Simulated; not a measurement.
A nudged elastic band was laid between two geometries of CH5FGe + H2 (10 atoms, charge 0, multiplicity 1).

Theory: RKS B3LYP-D4/def2-SVP.

```yaml
movable_images: 9
climbing_image: yes
spring: 5.0 eV/Å²
optimiser: quadratic models (default)
start_path: through a guess of the saddle point
force_threshold: 0.05 eV/Å
iteration_limit: 60
end_points: relaxed
```

Initial state:

```xyz
10
Properties=species:S:1:pos:R:3
Ge -0.018 0.277 -0.613
F 0.027 -0.277 1.060
H 1.448 0.554 -1.004
C -1.128 1.880 -0.636
H -2.142 1.643 -0.283
H -0.693 2.651 0.016
H -1.194 2.277 -1.661
H -0.622 -0.886 -1.425
H 1.445 -2.616 2.500
H 1.081 -2.029 2.175
```

Final state:

```xyz
10
Properties=species:S:1:pos:R:3
Ge 0.547 0.014 -0.634
F -1.194 -1.029 1.846
H 1.738 0.503 -1.485
C -0.723 1.453 -0.234
H -1.450 1.075 0.497
H -0.199 2.321 0.192
H -1.251 1.767 -1.146
H -0.137 -1.171 -1.340
H 1.147 -0.520 0.702
H -0.274 -0.937 1.732
```

(1) Which bonds break or form, and what moves?

(2) What energy profile does the band end with?

(3) What is the geometry of the highest image?

(4) What are the harmonic wavenumbers there?

Results:

(1) Bonds broken: Ge1–F2, H9–H10. Bonds formed: Ge1–H9, F2–H10. CH5FGe + H2 becomes CH6Ge + FH.

(2) The run converged. The highest image is number 7 of 0 to 10, 2.00 eV above the first end and 1.56 eV above the last; the last end lies 0.44 eV above the first. A vibrational analysis at the climbing image gives one clearly imaginary mode, 1120i cm⁻¹: a first-order saddle point. The orbitals stay closed-shell, which can raise the energy where a bond breaks towards radicals; this wasn't checked here.

```
image  path coordinate (Å)  energy (eV)  Ge1–F2 (Å)  H9–H10 (Å)  Ge1–H9 (Å)
    0                 0.00         0.00        1.76        0.76        4.49
    1                 0.58         0.00        1.76        0.76        4.25
    2                 1.16         0.00        1.76        0.76        3.99
    3                 1.73         0.02        1.76        0.76        3.58
    4                 2.31         0.11        1.77        0.76        3.10
    5                 2.89         0.39        1.78        0.76        2.66
    6                 3.47         1.06        1.84        0.78        2.24
    7                 4.05         2.00        2.10        0.98        1.90
    8                 4.79         0.88        2.64        1.38        1.61
    9                 5.54         0.48        3.12        1.66        1.56
   10                 6.28         0.44        3.20        1.80        1.56
```

(3) 
```xyz
10
Properties=species:S:1:pos:R:3
Ge 0.158 -0.122 -0.328
F -0.629 -0.410 1.593
H 1.538 0.211 -0.963
C -0.873 1.542 -0.368
H -1.913 1.360 -0.069
H -0.427 2.272 0.323
H -0.836 1.956 -1.388
H -0.494 -1.327 -1.020
H 1.234 -1.091 0.897
H 0.446 -0.915 1.451
```

(4) 1120i, 73, 158, 224, 441, 504, 594, 707, 816, 825, 866, 886, 969, 1164, 1255, 1428, 1436, 1594, 2065, 2114, 2172, 3042, 3140, 3167 cm⁻¹.

Time of the run: 10 min on 2 threads of Arm Neoverse N1, with other jobs on the host, peak memory 0.22 GiB.
